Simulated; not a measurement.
C₂H₆BFN, SMILES `[CH2]N(C)BF` radical, relaxed with UKS PBE-D4/def2-SVP in the Gaussian-basis code of the program from a rough embedded geometry. The force threshold is 0.03 eV/Å; the program also tests the step.

The species carries charge 0 and has multiplicity 2.

Start:

```xyz
11

C    -0.462    1.374   -0.513
N    -0.244   -0.116   -0.505
C    -0.553   -0.739    0.820
B     1.215   -0.310   -0.921
F     1.596   -1.095   -2.047
H    -0.019    1.819    0.384
H    -1.595    1.543   -0.488
H    -0.414   -1.805    0.725
H     0.039   -0.246    1.625
H    -1.637   -0.523    1.053
H     2.074    0.098   -0.132
```

```json
{"step": "1", "energy (eV)": "-7039.9717", "largest force (eV/Å)": "2.977", "largest move (Å)": "0.000"}
{"step": "2", "energy (eV)": "-7040.5832", "largest force (eV/Å)": "1.599", "largest move (Å)": "0.195"}
{"step": "3", "energy (eV)": "-7040.7623", "largest force (eV/Å)": "1.371", "largest move (Å)": "0.189"}
{"step": "4", "energy (eV)": "-7041.0116", "largest force (eV/Å)": "0.806", "largest move (Å)": "0.200"}
{"step": "5", "energy (eV)": "-7041.2113", "largest force (eV/Å)": "0.743", "largest move (Å)": "0.200"}
{"step": "6", "energy (eV)": "-7041.4119", "largest force (eV/Å)": "0.671", "largest move (Å)": "0.196"}
{"step": "7", "energy (eV)": "-7041.6494", "largest force (eV/Å)": "0.899", "largest move (Å)": "0.195"}
{"step": "8", "energy (eV)": "-7041.9112", "largest force (eV/Å)": "0.792", "largest move (Å)": "0.195"}
{"step": "9", "energy (eV)": "-7042.0744", "largest force (eV/Å)": "0.712", "largest move (Å)": "0.168"}
{"step": "10", "energy (eV)": "-7042.2199", "largest force (eV/Å)": "0.341", "largest move (Å)": "0.199"}
{"step": "11", "energy (eV)": "-7042.2544", "largest force (eV/Å)": "0.592", "largest move (Å)": "0.200"}
{"step": "12", "energy (eV)": "-7042.2800", "largest force (eV/Å)": "0.304", "largest move (Å)": "0.089"}
{"step": "13", "energy (eV)": "-7042.2847", "largest force (eV/Å)": "0.133", "largest move (Å)": "0.057"}
{"step": "14", "energy (eV)": "-7042.2855", "largest force (eV/Å)": "0.048", "largest move (Å)": "0.031"}
{"step": "15", "energy (eV)": "-7042.2860", "largest force (eV/Å)": "0.016", "largest move (Å)": "0.022"}
```

End:

```xyz
11

C    -0.363    1.441   -0.007
N     0.083    0.134   -0.080
C    -0.704   -0.871    0.636
B     1.255   -0.240   -0.807
F     1.632   -1.534   -0.827
H     0.206    2.219   -0.529
H    -1.283    1.663    0.547
H    -0.259   -1.870    0.483
H    -0.725   -0.650    1.724
H    -1.750   -0.884    0.264
H     1.909    0.592   -1.403
```

It took 25 s on 4 threads of a server CPU on a shared host, with 0.19 GiB of host memory at the peak.
